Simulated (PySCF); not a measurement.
A species of formula C6H10OSi2 has this rotational fingerprint, computed with PBE0/pcSseg-1 in PySCF (dipole) on a GFN2-xTB geometry, gas phase:

```
Rotational constants : A = 1330, B = 1159, C = 811.1 MHz
Dipole components    : |μa| = 1.02 D, |μb| = 1.61 D, |μc| = 1.26 D
Inertial defect      : -193.11 u·Å²
κ                    : 0.34
```

**Question.** Which structure is it? (One computed conformer of each.)
A. `[CH:1]#[C:2][C@@H:3]1[C:4](=[O:5])[SiH2:6][C@@H:7]1[SiH2:8][CH3:9]` with Si6–C7–Si8–C9 -47°, C2–C3–C4–O5 34°, C3–C4–Si6–C7 12°, C4–Si6–C7–Si8 107°, C2–C3–C7–Si6 139°
B. `[SiH3:1]/[CH:2]=[CH:3]\[SiH2:4][c:5]1[cH:6][cH:7][cH:8][o:9]1` with C2–C3–Si4–C5 171°, C3–Si4–C5–C6 39°
C. `[CH2:1]=[CH:2][SiH2:3][C:4]1=[CH:5][C:6](=[O:7])[SiH2:8][CH2:9]1` with C1–C2–Si3–C4 14°, C2–Si3–C4–C5 -102°
D. `[CH2:1]=[CH:2][CH2:3][C:4]1=[CH:5][C:6](=[O:7])[SiH2:8][SiH2:9]1` with C1–C2–C3–C4 -116°, C2–C3–C4–C5 -101°

**Answer.** A. It is C#C[C@@H]1C(=O)[SiH2][C@@H]1[SiH2]C, an asymmetric top, point group C1. The candidates at the same level (rigid rotor, commonest isotopes):

| SMILES | A (MHz) | B (MHz) | C (MHz) | μa (D) | μb (D) | μc (D) | Δ (u·Å²) | point group | rotor |
| --- | --- | --- | --- | --- | --- | --- | --- | --- | --- |
| [SiH3]/C=C\[SiH2]c1ccco1 | 4291 | 450.5 | 420.1 | 0.56 | 1.10 | 0.12 | -36.61 | C1 | near-prolate asymmetric top |
| C=CCC1=CC(=O)[SiH2][SiH2]1 | 2097 | 722.9 | 582.4 | 2.90 | 1.71 | 0.47 | -72.40 | C1 | asymmetric top |
| C#C[C@@H]1C(=O)[SiH2][C@@H]1[SiH2]C | 1330 | 1159 | 811.1 | 1.02 | 1.61 | 1.26 | -193.11 | C1 | asymmetric top |
| C=C[SiH2]C1=CC(=O)[SiH2]C1 | 2074 | 649.4 | 614.3 | 2.84 | 2.33 | 0.49 | -199.22 | C1 | near-prolate asymmetric top |

`[SiH3]/C=C\[SiH2]c1ccco1` has A 223 % too high; `C=C[SiH2]C1=CC(=O)[SiH2]C1` has A 56 % too high; `C=CCC1=CC(=O)[SiH2][SiH2]1` has A 58 % too high. No structure here is proved a minimum.

Time and hardware: 4 timed runs behind this (PBE0/pcSseg-1 NMR shielding; inputs of 19 atoms) took 36 s to 3.2 min of wall time each, on one thread of various Arm Neoverse and Intel Xeon processors (where recorded). Some hosts were shared, so the times are rough.
